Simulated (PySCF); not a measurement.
Species: In(CNMe)F3, C2H3F3InN.
Geometry (PBE0-D3(BJ)/def2-SVP, Å), atoms numbered from 1 in this order:
```xyz
10
C2H3F3InN angstrom
In    -0.0274   -0.0264   -2.5666
C      0.0347   -0.0171   -0.2168
N      0.0475   -0.0047    0.9402
C      0.0487    0.0117    2.3494
H     -0.9876   -0.0152    2.7134
H      0.5366    0.9304    2.7032
H      0.5907   -0.8673    2.7244
F      1.8950   -0.0295   -2.9257
F     -1.0112    1.6387   -2.8612
F     -1.0025   -1.6974   -2.8559
```

Method: PBE0-D3(BJ)/def2-SVP geometry optimisation, gas phase, def2 core potentials past Kr (PySCF).

Problem. Which atoms are bound to In1, and at what distances?

Solution. 4 atoms: F8 1.956 Å, F10 1.956 Å, F9 1.956 Å, C2 2.351 Å. The nearest atom not counted as bound is N3, at 3.51 Å.

Problem. List the angles at In1.

Solution. 
```csv
angle,degrees,distance of the outer atoms (Å)
F8–In1–F9,117.9,3.35
F8–In1–F10,117.5,3.34
F9–In1–F10,117.0,3.34
C2–In1–F10,99.5,3.30
C2–In1–F9,99.2,3.29
C2–In1–F8,99.1,3.29
```

Problem. What is the shape at In1?

Solution. Distorted tetrahedral: angles from 99.1° to 117.9°; τ4 = (360° − α − β)/141° = 0.88 with α and β the two widest (0 for a square, 1 for a tetrahedron).

Problem. What are the other bond lengths?

Solution. C2–N3 1.157 Å; N3–C4 1.409 Å; C4–H5, C4–H6, C4–H7 1.099 Å.

Problem. Give some angles away from the centre.

Solution. In1–C2–N3 179.0°, C2–N3–C4 179.4°.

Charge 0, singlet. Whether it is a minimum is left open (no frequencies).

Run time: the PBE0-D3(BJ)/def2-SVP geometry optimisation behind this (10 atoms in its input) took 68 s on one thread of Arm Neoverse V1, with a peak memory of 0.52 GiB. The host was shared, so the time is rough.
